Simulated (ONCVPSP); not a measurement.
**Pseudopotential generation for Ga: ONCV, PBE, scalar-relativistic.**

gallium (Ga), optimised norm-conserving Vanderbilt (ONCV), made with ONCVPSP 4.0.1 (PBE, scalar-relativistic). Core [Ar], reference 3d10 4s2 4p1. Waves: 4s: rc 1.35 bohr, ncon 4, nbas 7, qcut 5.9 1/bohr, 2 projectors, debl 3 Ha; 4p: rc 2.50 bohr, ncon 3, nbas 6, qcut 3.3 1/bohr, 2 projectors, debl 2.3 Ha; 3d: rc 1.00 bohr, ncon 4, nbas 8, qcut 12.6 1/bohr, 3 projectors, debl 3.2 Ha. Local part: polynomial inside 0.95 bohr (lpopt 5, dvloc0 2 Ha). Core correction: Teter function, fcfact 1.75, rcfact 1.45.

Q: Does the generator finish with these settings?

A: No. ONCVPSP 4.0.1 stopped with "optimize: ERROR ps0norm > uunorm, code will stop": the continuity conditions at rc already need more norm inside rc than the all-electron wave has, so norm conservation cannot be met. It happened in the s channel.

The ONCVPSP run behind this lasted 0.36 s of wall time on one thread (processor not recorded).
